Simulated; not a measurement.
Values are calculated unless marked as measured or tabulated.
All-electron atom: Ni4+ in [Ar] 3d6.

Code: a radial shooting solver on a logarithmic mesh with Libxc functionals. Model: non-relativistic Kohn-Sham, SCAN, spin-polarised, spherical densities, point nucleus; open shells are filled with parallel spins first; meta-GGA in the generalised Kohn-Sham scheme.

Energy parts (hartree):
total: -1504.09266
kinetic: 1503.11262
electron-nucleus: -3534.38572
Hartree: 588.66900
exchange-correlation: -61.48856

Orbitals (lengths in bohr, moments of r in powers of bohr; <r^-3> diverges for s and p1/2):
| orbital | occ. | eigenvalue (hartree) | <r^-3> | <r^2> | <r> |
|---|---|---|---|---|---|
| 1s up | 1 | -301.7914 | - | 0.004033 | 0.05485 |
| 1s down | 1 | -301.7910 | - | 0.004033 | 0.05485 |
| 2s up | 1 | -38.20554 | - | 0.07260 | 0.2481 |
| 2s down | 1 | -38.06378 | - | 0.07221 | 0.2475 |
| 2p up | 3 | -33.57541 | 596.9 | 0.05767 | 0.2169 |
| 2p down | 3 | -33.47181 | 599.8 | 0.05728 | 0.2162 |
| 3s up | 1 | -6.49389 | - | 0.6198 | 0.7345 |
| 3s down | 1 | -6.24394 | - | 0.6289 | 0.7396 |
| 3p up | 3 | -5.04559 | 79.91 | 0.6710 | 0.7575 |
| 3p down | 3 | -4.79539 | 77.57 | 0.6855 | 0.7652 |
| 3d up | 5 | -2.63272 | 8.725 | 0.8411 | 0.8251 |
| 3d down | 1 | -2.38061 | 8.345 | 0.9043 | 0.8520 |

The highest occupied level is 3d down at -64.780 eV. For comparison, the ionisation energy in NIST's Atomic Spectra Database is 76.1 eV (semi-empirical). In exact Kohn-Sham theory the highest level is minus the ionisation energy, but local and semilocal functionals leave it too shallow, through self-interaction and a potential that decays too fast; potentials with the right tail come closer. Summed over all electrons, <r^2> = 10.93 bohr^2, which gives a Langevin (diamagnetic) susceptibility term of -8.65 x 10^-6 cm^3/mol. Spin moment in Bohr magnetons: 4. Virial ratio -V/T = 2.00065.

Empty levels of this run are not shown, since the potential may be unsettled where no density lies.

Run time: the run behind this took 0.19 s of wall time on one thread (processor not recorded).
